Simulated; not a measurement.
Starting geometry of a relaxation: C3H6Si3, drawn as [C]=C1C[Si](=[SiH2])[SiH2]1.

```xyz
12

Si     2.5316    -1.1751    -0.0845
C     -2.9370     1.5335    -0.3766
Si     0.6936    -0.3247    -0.0154
C     -1.7782     0.9120    -0.1822
Si    -1.0022     0.0281     1.2521
C     -0.5464     0.6347    -1.0442
H      3.3250    -1.1095    -1.3207
H      3.0699    -1.8569     1.1018
H     -0.7049     0.9326     2.3723
H     -1.7222    -1.2040     1.6059
H     -0.0939     1.5933    -1.3750
H     -0.8354     0.0359    -1.9337
```
Charge 0, spin multiplicity 1.

The numbers are results of PBE0/def2-TZVP, restricted, not measurements.

After 18 energy evaluations the energy has fallen by 253.4 kJ/mol and it rearranges. Against the intended bonding: No longer counted as bonds: C4–Si5 (1.85 → 2.38 Å). Newly counted as bonds: C2–Si5 (2.94 → 1.84 Å). The end point (Cs): first-order saddle, 49i cm⁻¹. The lowest imaginary mode moves mainly Si3, Si1, H9, H10, C2. The symmetry of the start probably held the run here.
Pushed off the saddle, the structure relaxes by a further 1.15 kJ/mol and now the bonds are those of the previous point (now against before: sorted bond angles differing by up to 9°; C–Si–Si–Si torsions 136° against 180°). The end point (C1): minimum.

Final geometry:
Bond lengths (Å): Si1–Si3 2.162, Si1–H7 1.484, Si1–H8 1.483, C2–C4 1.239, C2–Si5 1.844, Si3–Si5 2.386, Si3–C6 1.968, C4–C6 1.434, Si5–H9 1.485, Si5–H10 1.485, C6–H11 1.091, C6–H12 1.090; angles (°): Si3–Si1–H7 122.2, Si3–Si1–H8 119.0, H7–Si1–H8 113.1, C4–C2–Si5 98.0, Si1–Si3–Si5 134.3, Si1–Si3–C6 119.3, Si5–Si3–C6 93.2, C2–C4–C6 162.1, C2–Si5–Si3 94.4, C2–Si5–H9 112.7, C2–Si5–H10 113.4, Si3–Si5–H9 113.6, Si3–Si5–H10 113.5, H9–Si5–H10 108.8, Si3–C6–C4 92.3, Si3–C6–H11 112.3, Si3–C6–H12 111.9, C4–C6–H11 114.1, C4–C6–H12 114.6, H11–C6–H12 110.6.

Another start of this set ends 86.2 kJ/mol lower at this level (bonds 1 C–C, 3 C–H, 5 C–Si, 3 H–Si, 1 Si–Si; Cs). Bonds are judged by distance (1.2 times the sum of covalent radii, 1.32 for bridging hydrogen, 1.5 where pieces are held stiffly; atoms across a flat four-ring of two O, N, S or halogen bridges, and doubly bridged s-block atoms, are not joined).
